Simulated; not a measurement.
Species: NH4 (charge 0, doublet). SMILES: N.[H]
Coordinates optimised at B3LYP-D3(BJ)/def2-TZVP:
```
N
H 1 1.0127
H 1 1.0127 2 108.29
H 1 1.0127 2 108.29 3 -117.21
H 3 2.3974 1 87.35 2 -58.60
```
Charge 0, spin multiplicity 2.

Property: vertical electron affinity (to the singlet state of charge -1; a negative value means that the extra electron is unbound and the number depends on the basis; each state is the SCF solution reached for its spin; the molecule has degenerate orbitals, so one determinant may break the symmetry; for the singlet the Hartree-Fock reference is unstable and T1 is 0.020), in eV. Cores are frozen in the correlated levels unless marked. Open shells are spin-unrestricted. No spin-orbit coupling. Non-relativistic. Anions need diffuse functions: aug- sets have them; def2-D sets add few. CBS(X,Y): correlation extrapolated as X^-3; Hartree-Fock from the larger set.

```
level                                 program  vertical electron affinity (eV)
------------------------------------  -------  -------------------------------
SVWN5/def2-TZVPD                      unnamed                             0.69
PBE/def2-TZVPD                        unnamed                             0.49
PBE0/def2-TZVPD                       unnamed                             0.41
BHLYP/def2-TZVPD                      unnamed                       (withheld)
wB97X-V/def2-TZVPD                    unnamed                       (withheld)
wB97X/def2-TZVPD                      unnamed                       (withheld)
SCS-MP2/def2-TZVPPD                   unnamed                             0.33
CCSD/aug-cc-pVTZ                      unnamed                       (withheld)
CCSD(T)/CBS(def2-TZVPPD,def2-QZVPPD)  unnamed                             0.62
```

Problem. What belongs in the gaps?

Solution. 
- BHLYP/def2-TZVPD, vertical electron affinity (eV): 0.40
- wB97X-V/def2-TZVPD, vertical electron affinity (eV): 0.52
- wB97X/def2-TZVPD, vertical electron affinity (eV): 0.63
- CCSD/aug-cc-pVTZ, vertical electron affinity (eV): 0.79
